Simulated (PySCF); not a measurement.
PySCF input file for B(F)(H)(NHMe) (CH5BFN), SMILES CNBF, CAM-B3LYP/def2-TZVPD. Geometry optimised at PBE0-D3(BJ)/def2-SVP. Other conformers were not sampled.

```python
import numpy as np
from pyscf import gto, scf, dft, lo
from pyscf.data import radii
from pyscf.prop.polarizability import rks as pol

mol = gto.M(
    atom='''
    B    -0.44485608    0.68100735    0.00000000
    F     0.12887046    1.89012462    0.00000000
    H    -1.65135002    0.59756535    0.00000000
    N     0.36199322   -0.45348508   -0.00000000
    C    -0.08675020   -1.82089915   -0.00000000
    H     1.36880299   -0.32511646   -0.00000000
    H     0.25938304   -2.37212064    0.89094876
    H     0.25938304   -2.37212064   -0.89094876
    H    -1.18522415   -1.84457546   -0.00000000
    ''',
    basis='def2-TZVPD',
    charge=0,
    spin=0,
    symmetry=True,
    max_memory=1600,
    verbose=4,
)
mf = dft.RKS(mol, xc='cam-b3lyp').density_fit(auxbasis='def2-universal-jkfit')
mf.grids.level = 3
mf.conv_tol = 1e-10
mf.max_cycle = 100
mf.kernel()
mf.analyze()

# [left out here: the lines that compute and print the populations, bond orders and multipoles]
```

Output:

```
PySCF version 2.14.0

[INPUT] verbose = 4
[INPUT] num. atoms = 9
[INPUT] num. electrons = 32
[INPUT] charge = 0
[INPUT] spin (= nelec alpha-beta = 2S) = 0
[INPUT] symmetry True subgroup None
[INPUT] Mole.unit = angstrom
[INPUT] Symbol           X                Y                Z      unit          X                Y                Z       unit  Magmom
[INPUT]  1 B     -0.444856080000   0.681007350000   0.000000000000 AA   -0.840656156048   1.286917380316   0.000000000000 Bohr   0.0
[INPUT]  2 F      0.128870460000   1.890124620000   0.000000000000 AA    0.243529874947   3.571817873098   0.000000000000 Bohr   0.0
[INPUT]  3 H     -1.651350020000   0.597565350000   0.000000000000 AA   -3.120599273595   1.129234853030   0.000000000000 Bohr   0.0
[INPUT]  4 N      0.361993220000  -0.453485080000   0.000000000000 AA    0.684068044749  -0.856962602776   0.000000000000 Bohr   0.0
[INPUT]  5 C     -0.086750200000  -1.820899150000   0.000000000000 AA   -0.163934119251  -3.441000693953   0.000000000000 Bohr   0.0
[INPUT]  6 H      1.368802990000  -0.325116460000   0.000000000000 AA    2.586662769586  -0.614381067988   0.000000000000 Bohr   0.0
[INPUT]  7 H      0.259383040000  -2.372120640000   0.890948760000 AA    0.490162906957  -4.482658344028   1.683649147421 Bohr   0.0
[INPUT]  8 H      0.259383040000  -2.372120640000  -0.890948760000 AA    0.490162906957  -4.482658344028  -1.683649147421 Bohr   0.0
[INPUT]  9 H     -1.185224150000  -1.844575460000   0.000000000000 AA   -2.239749039720  -3.485742435494   0.000000000000 Bohr   0.0

nuclear repulsion = 112.181387614474
point group symmetry = Cs
symmetry origin: [-1.18107880e-09  1.18107857e-09  0.00000000e+00]
symmetry axis x: [ 1.00000000e+00 -8.57468227e-11  1.58301141e-19]
symmetry axis y: [-8.57468227e-11 -1.00000000e+00 -1.21194223e-18]
symmetry axis z: [ 1.49133130e-18 -1.21194264e-18  1.00000000e+00]
num. orbitals of irrep A' = 132
num. orbitals of irrep A" = 64
number of shells = 78
number of NR pGTOs = 266
number of NR cGTOs = 196
basis = def2-TZVPD
ecp = {}


[settings echo left out]
init E= -220.933998716608
HOMO (A") = -0.305697957304532  LUMO (A") = -0.00130933984934567  gap/eV = 8.28284
cycle= 1 E= -220.611743111282  delta_E= 0.322  |g|= 0.536  |ddm|= 2.09
HOMO (A") = -0.294990104162909  LUMO (A') = 0.0262919021874145  gap/eV = 8.74253
cycle= 2 E= -220.598558985506  delta_E= 0.0132  |g|= 0.678  |ddm|= 0.798
HOMO (A") = -0.335245466547525  LUMO (A') = 0.0257664093330297  gap/eV = 9.82363
cycle= 3 E= -220.662188530606  delta_E= -0.0636  |g|= 0.0401  |ddm|= 0.334
HOMO (A") = -0.342461594269681  LUMO (A') = 0.0258947291581283  gap/eV = 10.02349
cycle= 4 E= -220.662373139516  delta_E= -0.000185  |g|= 0.028  |ddm|= 0.042
HOMO (A") = -0.337698414479656  LUMO (A') = 0.0263441936295121  gap/eV = 9.90610
cycle= 5 E= -220.662516645187  delta_E= -0.000144  |g|= 0.00712  |ddm|= 0.0201
HOMO (A") = -0.338449822532225  LUMO (A') = 0.0262667576706934  gap/eV = 9.92444
cycle= 6 E= -220.662526531252  delta_E= -9.89e-06  |g|= 0.00101  |ddm|= 0.00559
HOMO (A") = -0.338525690432599  LUMO (A') = 0.0262512416329483  gap/eV = 9.92609
cycle= 7 E= -220.662526802292  delta_E= -2.71e-07  |g|= 0.000314  |ddm|= 0.00122
HOMO (A") = -0.338505341024559  LUMO (A') = 0.0262546786557022  gap/eV = 9.92563
cycle= 8 E= -220.662526825176  delta_E= -2.29e-08  |g|= 8.31e-05  |ddm|= 0.000378
HOMO (A") = -0.338508193639464  LUMO (A') = 0.0262528296038049  gap/eV = 9.92565
cycle= 9 E= -220.662526827046  delta_E= -1.87e-09  |g|= 2.43e-05  |ddm|= 0.000115
HOMO (A") = -0.338510470687307  LUMO (A') = 0.0262527926237134  gap/eV = 9.92571
cycle= 10 E= -220.662526827224  delta_E= -1.78e-10  |g|= 3.94e-06  |ddm|= 4.32e-05
HOMO (A") = -0.338510318306822  LUMO (A') = 0.0262527626771849  gap/eV = 9.92571
cycle= 11 E= -220.66252682723  delta_E= -5.91e-12  |g|= 1.53e-06  |ddm|= 9.97e-06
HOMO (A") = -0.338510440789419  LUMO (A') = 0.0262527293050393  gap/eV = 9.92571
Extra cycle  E= -220.66252682723  delta_E= -4.55e-13  |g|= 1.56e-06  |ddm|= 2.69e-06
converged SCF energy = -220.66252682723
**** SCF Summaries ****
Total Energy =                        -220.662526827230494
Nuclear Repulsion Energy =             112.181387614473607
One-electron Energy =                 -523.780127289311054
Two-electron Energy =                  190.936212847606981
Two-electron Coulomb Energy =          219.657210340135521
DFT Exchange-Correlation Energy =      -28.720997492528532
HOMO-LUMO gap [eV] =                     9.925711427319238
Wave-function symmetry = A'
occupancy for each irrep:     A'   A"
                              13    3
**** MO energy ****
MO #1 (A' #1), energy= -24.741063881764 occ= 2
MO #2 (A' #2), energy= -14.3940578876461 occ= 2
MO #3 (A' #3), energy= -10.2816119060563 occ= 2
MO #4 (A' #4), energy= -6.85467978189067 occ= 2
MO #5 (A' #5), energy= -1.27236846517376 occ= 2
MO #6 (A' #6), energy= -0.986441309079623 occ= 2
MO #7 (A' #7), energy= -0.764856196818055 occ= 2
[...]
pop of  0 B 5dx2-y2       0.00040
pop of  0 B 4f-3          0.00037
pop of  0 B 4f-2          0.00004
pop of  0 B 4f-1          0.00027
pop of  0 B 4f+0          0.00034
pop of  0 B 4f+1          0.00053
pop of  0 B 4f+2          0.00007
pop of  0 B 4f+3          0.00047
pop of  1 F 1s            1.99996
pop of  1 F 2s            1.76827
pop of  1 F 3s            0.00321
pop of  1 F 4s            0.00101
pop of  1 F 5s            0.00024
pop of  1 F 6s            0.00010
pop of  1 F 2px           1.89515
pop of  1 F 2py           1.77109
pop of  1 F 2pz           1.86346
pop of  1 F 3px           0.00449
pop of  1 F 3py           0.00117
pop of  1 F 3pz           0.00119
pop of  1 F 4px           0.00048
pop of  1 F 4py           0.00027
pop of  1 F 4pz           0.00060
pop of  1 F 5px           0.00049
pop of  1 F 5py           0.00041
pop of  1 F 5pz           0.00075
pop of  1 F 3dxy          0.00270
pop of  1 F 3dyz          0.00123
pop of  1 F 3dz^2         0.00129
pop of  1 F 3dxz          0.00028
pop of  1 F 3dx2-y2       0.00224
pop of  1 F 4dxy          0.00064
pop of  1 F 4dyz          0.00009
pop of  1 F 4dz^2         0.00044
pop of  1 F 4dxz          0.00014
pop of  1 F 4dx2-y2       0.00056
pop of  1 F 5dxy          0.00010
pop of  1 F 5dyz          0.00015
pop of  1 F 5dz^2         0.00008
pop of  1 F 5dxz          0.00018
pop of  1 F 5dx2-y2       0.00014
pop of  1 F 4f-3          0.00006
pop of  1 F 4f-2          0.00003
pop of  1 F 4f-1          0.00007
pop of  1 F 4f+0          0.00002
pop of  1 F 4f+1          0.00002
pop of  1 F 4f+2          0.00002
pop of  1 F 4f+3          0.00017
pop of  2 H 1s            1.01532
pop of  2 H 2s            0.00270
pop of  2 H 3s            0.00103
pop of  2 H 2px           0.00129
pop of  2 H 2py           0.00096
pop of  2 H 2pz           0.00020
pop of  2 H 3px           0.00044
pop of  2 H 3py           0.00151
pop of  2 H 3pz           0.00030
pop of  3 N 1s            1.99992
pop of  3 N 2s            1.20893
pop of  3 N 3s            0.00167
pop of  3 N 4s            0.00085
pop of  3 N 5s            0.00061
pop of  3 N 6s            0.00046
pop of  3 N 2px           1.25476
pop of  3 N 2py           1.22279
pop of  3 N 2pz           1.61375
pop of  3 N 3px           0.00169
pop of  3 N 3py           0.00144
pop of  3 N 3pz           0.00734
pop of  3 N 4px           0.00042
pop of  3 N 4py           0.00025
pop of  3 N 4pz           0.00006
pop of  3 N 3dxy          0.00089
pop of  3 N 3dyz          0.00020
pop of  3 N 3dz^2         0.00235
pop of  3 N 3dxz          0.00004
pop of  3 N 3dx2-y2       0.00089
pop of  3 N 4dxy          0.00036
pop of  3 N 4dyz          0.00014
pop of  3 N 4dz^2         0.00029
pop of  3 N 4dxz          0.00034
pop of  3 N 4dx2-y2       0.00076
pop of  3 N 5dxy          0.00018
pop of  3 N 5dyz          0.00013
pop of  3 N 5dz^2         0.00021
pop of  3 N 5dxz          0.00062
pop of  3 N 5dx2-y2       0.00057
pop of  3 N 4f-3          0.00016
pop of  3 N 4f-2          0.00002
pop of  3 N 4f-1          0.00040
pop of  3 N 4f+0          0.00039
pop of  3 N 4f+1          0.00042
pop of  3 N 4f+2          0.00001
pop of  3 N 4f+3          0.00088
pop of  4 C 1s            1.99988
pop of  4 C 2s            1.00922
pop of  4 C 3s            0.00203
pop of  4 C 4s            0.00065
pop of  4 C 5s            0.00012
pop of  4 C 6s            0.00015
pop of  4 C 2px           1.12431
pop of  4 C 2py           0.91846
pop of  4 C 2pz           1.13494
pop of  4 C 3px           0.00197
pop of  4 C 3py           0.00278
pop of  4 C 3pz           0.00187
pop of  4 C 4px           0.00025
pop of  4 C 4py           0.00074
pop of  4 C 4pz           0.00008
pop of  4 C 3dxy          0.00064
pop of  4 C 3dyz          0.00337
pop of  4 C 3dz^2         0.00137
pop of  4 C 3dxz          0.00074
pop of  4 C 3dx2-y2       0.00161
pop of  4 C 4dxy          0.00033
pop of  4 C 4dyz          0.00033
pop of  4 C 4dz^2         0.00021
pop of  4 C 4dxz          0.00025
pop of  4 C 4dx2-y2       0.00036
pop of  4 C 5dxy          0.00030
pop of  4 C 5dyz          0.00098
pop of  4 C 5dz^2         0.00009
pop of  4 C 5dxz          0.00011
pop of  4 C 5dx2-y2       0.00010
pop of  4 C 4f-3          0.00005
pop of  4 C 4f-2          0.00005
pop of  4 C 4f-1          0.00085
pop of  4 C 4f+0          0.00001
pop of  4 C 4f+1          0.00046
pop of  4 C 4f+2          0.00002
pop of  4 C 4f+3          0.00062
pop of  5 H 1s            0.75294
pop of  5 H 2s            0.00453
pop of  5 H 3s            0.00368
pop of  5 H 2px           0.00090
pop of  5 H 2py           0.00039
pop of  5 H 2pz           0.00278
pop of  5 H 3px           0.00019
pop of  5 H 3py           0.00110
pop of  5 H 3pz           0.00072
pop of  6 H 1s            0.88368
pop of  6 H 2s            0.00308
pop of  6 H 3s            0.00226
pop of  6 H 2px           0.00030
pop of  6 H 2py           0.00061
pop of  6 H 2pz           0.00065
pop of  6 H 3px           0.00049
pop of  6 H 3py           0.00072
pop of  6 H 3pz           0.00021
pop of  7 H 1s            0.88368
pop of  7 H 2s            0.00308
pop of  7 H 3s            0.00226
pop of  7 H 2px           0.00030
pop of  7 H 2py           0.00061
pop of  7 H 2pz           0.00065
pop of  7 H 3px           0.00049
pop of  7 H 3py           0.00072
pop of  7 H 3pz           0.00021
pop of  8 H 1s            0.87004
pop of  8 H 2s            0.00316
pop of  8 H 3s            0.00230
pop of  8 H 2px           0.00086
pop of  8 H 2py           0.00029
pop of  8 H 2pz           0.00011
pop of  8 H 3px           0.00012
pop of  8 H 3py           0.00074
pop of  8 H 3pz           0.00046
 [note: PySCF takes these on meta-Lowdin orbitals]
 ** Mulliken atomic charges  **
charge of    0B =      0.31148
charge of    1F =     -0.32294
charge of    2H =     -0.02377
charge of    3N =     -0.32519
charge of    4C =     -0.21029
charge of    5H =      0.23277
charge of    6H =      0.10800
charge of    7H =      0.10800
charge of    8H =      0.12193
Dipole moment(X, Y, Z, Debye):  0.61909, -2.38515,  0.00000
Mulliken charges [ 0.1744 -0.3186 -0.0675 -0.0794 -0.7539  0.1972  0.2802  0.2802  0.2873] spin [0. 0. 0. 0. 0. 0. 0. 0. 0.]
lowdin charges [-0.4631  0.1216  0.0881  0.0091 -0.1342  0.1275  0.0848  0.0848  0.0813] spin [0. 0. 0. 0. 0. 0. 0. 0. 0.]
meta_lowdin charges [ 0.3115 -0.3229 -0.0238 -0.3252 -0.2103  0.2328  0.108   0.108   0.1219] spin [0. 0. 0. 0. 0. 0. 0. 0. 0.]
IAO charges [ 0.3909 -0.3467 -0.0282 -0.4282 -0.2817  0.2691  0.1367  0.1367  0.1514] spin [0. 0. 0. 0. 0. 0. 0. 0. 0.]
bond order B1-F2: Mayer 1.095, Wiberg (Lowdin) 2.150
bond order B1-H3: Mayer 1.009, Wiberg (Lowdin) 0.747
bond order F2-H3: Mayer 0.015, Wiberg (Lowdin) 0.171
bond order B1-N4: Mayer 1.425, Wiberg (Lowdin) 1.625
bond order F2-N4: Mayer -0.028, Wiberg (Lowdin) 0.335
bond order H3-N4: Mayer -0.023, Wiberg (Lowdin) 0.171
bond order B1-C5: Mayer -0.045, Wiberg (Lowdin) 0.337
bond order N4-C5: Mayer 0.787, Wiberg (Lowdin) 1.582
bond order B1-H6: Mayer -0.016, Wiberg (Lowdin) 0.187
bond order N4-H6: Mayer 1.015, Wiberg (Lowdin) 0.880
bond order C5-H6: Mayer -0.013, Wiberg (Lowdin) 0.156
bond order N4-H7: Mayer 0.023, Wiberg (Lowdin) 0.164
bond order C5-H7: Mayer 0.931, Wiberg (Lowdin) 0.864
bond order N4-H8: Mayer 0.023, Wiberg (Lowdin) 0.164
bond order C5-H8: Mayer 0.931, Wiberg (Lowdin) 0.864
bond order H7-H8: Mayer 0.014, Wiberg (Lowdin) 0.110
bond order N4-H9: Mayer -0.023, Wiberg (Lowdin) 0.167
bond order C5-H9: Mayer 0.931, Wiberg (Lowdin) 0.845
bond order H7-H9: Mayer 0.019, Wiberg (Lowdin) 0.107
bond order H8-H9: Mayer 0.019, Wiberg (Lowdin) 0.107
dipole / D [ 0.6191 -2.3852  0.    ] traceless quadrupole (Buckingham) / D A [[ 2.56   -0.8515  0.    ]
 [-0.8515 -2.8118  0.    ]
 [ 0.      0.      0.2518]]
ESP charges [ 0.345  -0.2827 -0.0665 -0.3537 -0.2493  0.2885  0.1024  0.1024  0.114 ]
Isotropic polarizability 37.7807823578
Polarizability anisotropy 12.3451043154
```

Self-consistency was reached.
